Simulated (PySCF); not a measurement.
# Working with the constants of BiAt

UHF-CCSD(T) constants of BiAt, ³Σ⁻ (triplet), unpaired electrons π ↑↑ (PySCF, scalar-relativistic core potentials, basis sets Bi def2-SVP with ECP60, At def2-SVP with ECP60; masses 208.9804 and 209.9871 u):

```
ωe              : 139.6 cm⁻¹
ωexe            : 0.223 cm⁻¹
Be              : 0.018661 cm⁻¹
αe              : 3.82e-05 cm⁻¹
D (centrifugal) : 1.33e-09 cm⁻¹
De to Bi + At   : 1.57 eV
```

Question: Give the vibrational terms G(v) and spacings up to v = 6.

Answer: G(v) = ωe(v+½) − ωexe(v+½)².

```json
{"v": "0", "G(v) (cm⁻¹)": "69.7", "G(v) − G(v−1)": "", "Bv (cm⁻¹)": "0.01864"}
{"v": "1", "G(v) (cm⁻¹)": "208.9", "G(v) − G(v−1)": "139.2", "Bv (cm⁻¹)": "0.01860"}
{"v": "2", "G(v) (cm⁻¹)": "347.6", "G(v) − G(v−1)": "138.7", "Bv (cm⁻¹)": "0.01857"}
{"v": "3", "G(v) (cm⁻¹)": "485.9", "G(v) − G(v−1)": "138.3", "Bv (cm⁻¹)": "0.01853"}
{"v": "4", "G(v) (cm⁻¹)": "623.7", "G(v) − G(v−1)": "137.8", "Bv (cm⁻¹)": "0.01849"}
{"v": "5", "G(v) (cm⁻¹)": "761.1", "G(v) − G(v−1)": "137.4", "Bv (cm⁻¹)": "0.01845"}
{"v": "6", "G(v) (cm⁻¹)": "898.0", "G(v) − G(v−1)": "136.9", "Bv (cm⁻¹)": "0.01841"}
```

Question: How well does the Morse estimate ωe²/(4ωexe) reproduce De, and what is D0?

Answer: It gives 2.71 eV, 173 % of the computed De. D0 = De − G(0) = 1.57 − 0.01 = 1.56 eV.

Correlated steps freeze 8 core orbitals. Correlated levels converge slowly with the basis: in double zeta they bind strong bonds too weakly, by up to about 1 eV, and carry superposition errors of some tenths. These are scalar-relativistic numbers at best; spin–orbit coupling would shift them, the dissociation energy most. The state is the lowest determinant that a PBE0 search found; another state may lie lower at other levels.
